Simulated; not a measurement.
Isomers of C$_{3}$H$_{5}$ClOSi, relaxed with PBE0-D4/def2-TZVP; electronic energies, one conformer each and not always the lowest. Functionals use def2-TZVPP; CBS adds triple-zeta CCSD(T) − MP2 to the MP2 limit of def2-TZVPP and def2-QZVPP.

**Question.** Order them by energy at frozen-core CCSD(T)/CBS, lowest first. (Best estimate.)
A. `C=C=C(Cl)O[SiH3]`
B. `C=C1C[Si]1(O)Cl`
C. `C#C[SiH](Cl)OC`
D. `C[SiH](Cl)C#CO`

**Answer.** C (0.0 kcal/mol), B (1.7 kcal/mol), D (22.0 kcal/mol), A (56.4 kcal/mol).

**Question.** How do PBE0-D4, B2PLYP, B3LYP, MP2/CBS(def2) place them (kcal/mol, against `C#C[SiH](Cl)OC`)? (Best estimate.)

**Answer.** The calculation gave: 
| isomer | PBE0-D4 | B2PLYP | B3LYP | MP2/CBS(def2) |
| --- | --- | --- | --- | --- |
| `C=C=C(Cl)O[SiH3]` | 48.9 | 54.1 | 49.7 | 60.5 |
| `C[SiH](Cl)C#CO` | 15.7 | 20.8 | 19.4 | 21.7 |
| `C=C1C[Si]1(O)Cl` | -5.9 | 2.7 | 1.4 | 1.7 |

B3LYP here is the variant with VWN-RPA as its local correlation; programs differ in this.

Wall times of runs on species here: CCSD(T)/def2-TZVPP single point (4 runs), 9 s to 4.6 min each. They ran on 2 to 4 threads of various AMD EPYC and Arm Neoverse processors, plus one NVIDIA H100 GPU for one of the runs. Shared hosts and GPUs; development build.
